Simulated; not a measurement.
Values are calculated unless marked as measured or tabulated.
Kinetic energies: the exact non-interacting value of the Kohn-Sham orbitals and orbital-free approximations, as 100 (|E| - |E exact|)/|E exact|, negative where the magnitude is too small. Species: P4+ [Ne] 3s1; Ra+ [Rn] 7s1; Be [He] 2s2. Level of theory: non-relativistic Kohn-Sham, exchange-only B88, spin-polarised, spherical densities, point nucleus (a radial shooting solver on a logarithmic mesh with Libxc functionals). Every spin shell is full or empty, so the densities are truly spherical. Functionals are evaluated on that one density, not self-consistently.

functional	P4+	Ra+	Be
exact (hartree)	336.725	23094.2	14.5664
Thomas-Fermi	-7.41	-4.46	-10.23
von Weizsacker	-37.12	-65.72	-6.41
TF + vW	+55.47	+29.82	+83.36
TF + vW/9	-0.42	-0.65	+0.17
TF + vW/5	+5.17	+2.39	+8.49
LC94	+0.23	+0.04	+0.13
APBEK	+0.36	+0.06	+0.14
revAPBEK	+0.74	+0.19	+0.96
Perdew 92	-0.41	-0.65	+0.19
Thakkar	+0.05	-0.79	+0.37
Pearson	-1.61	-0.79	-4.16
LKT	+32.16	+15.36	+54.37
PG1	+26.20	+11.96	+46.94
DePristo-Kress	+0.17	-0.19	-1.35
Ernzerhof	+0.32	-0.45	+2.27

Time and hardware: 3 timed runs behind this took 0.08 to 0.28 s of wall time each, on one thread (processor not recorded).
